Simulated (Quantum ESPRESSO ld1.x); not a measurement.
All-electron atom: Fr XXV in [Kr] 4d10 4f14 5s2 5p1. Method: non-relativistic Kohn-Sham, LDA (Slater exchange, VWN5 correlation), spin-unpolarised, spherical densities, point nucleus; relativity is left out, which matters for an element this heavy; computed with ld1.x of Quantum ESPRESSO 7.5.

X-ray form factor f0, the Fourier transform of the density (f0(0) = 63):

sin(theta)/lambda (1/angstrom)  f0 (electrons)
0.05                                    62.854
0.1                                     62.419
0.15                                    61.707
0.2                                     60.736
0.25                                    59.529
0.3                                     58.116
0.4                                     54.796
0.5                                     51.035
0.6                                     47.080
0.8                                     39.331
1                                       32.519
1.25                                    25.783
1.5                                     20.960
2                                       15.514

Timing: the calculation behind this took 1.4 s of wall time on one thread (processor not recorded).
